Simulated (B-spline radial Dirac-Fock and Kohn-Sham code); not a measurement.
# Core and valence levels of Rf⁶⁹⁺

System: the Rf⁶⁹⁺ ion, [Ar] 3d10 4s2 4p5 (predicted ground configuration); nuclear rms radius 5.9532 fm (A = 267).

Method: ΔSCF Dirac-Fock with Breit, self-energy and vacuum polarisation, finite nucleus, configuration average. Computed with a radial B-spline solver. The model has no electron correlation. Energies are counted from the vacuum level. Subshells whose hole state is unreliable or did not converge are left out.

All terms are in eV, carry their sign (relaxation lowers the binding energy) and add up to the binding energy; ⟨r⟩ is the mean radius of the orbital in the initial state.

```tsv
subshell	−ε (Koopmans)	relaxation	Gaunt	retardation	QED	binding energy	⟨r⟩ (bohr)
K (1s)	162599.1	-71.92	-829.66	81.43	-399.96	161378.9	0.011
L1 (2s)	35713.6	-26.88	-110.93	9.34	-72.36	35512.8	0.046
L2 (2p1/2)	34732.5	-33.17	-180.81	14.55	-10.90	34522.2	0.037
M1 (3s)	12565.3	-5.90	-25.95	2.53	-17.38	12518.6	0.120
M2 (3p1/2)	12127.0	-7.03	-40.43	2.82	-3.21	12079.1	0.111
M4 (3d3/2)	9685.2	-6.97	-18.17	1.88	0.95	9662.8	0.112
M5 (3d5/2)	9349.8	-6.17	-13.25	2.07	0.18	9332.6	0.118
N1 (4s)	6044.4	-0.75	-9.06	1.03	-5.86	6029.7	0.240
N2,3 (4p)	5427.2	-0.73	-9.94	1.94	-1.11	5417.4	0.263
```

For the deepest level, K (1s), the Breit terms make up -0.464 % of the binding energy, QED -0.248 % and orbital relaxation -0.045 %.

Spin-orbit splittings: 3d 330.2 eV.

Going to the tabulated ground configuration of the next ion removes an electron from N2,3 (4p), computed at 5417.4 eV. NIST lists 5210 ± 50 eV as the ionisation energy of this species (theoretical), -207.39 eV from the computed value. Where a p, d or f shell is open in either ion the computed value averages over both j values and all terms, while the table refers to the lowest levels; that difference holds spin-orbit splitting (largest in heavy or highly charged ions), term energies where several electrons share open shells, and correlation, and it can reach 10 % or more.
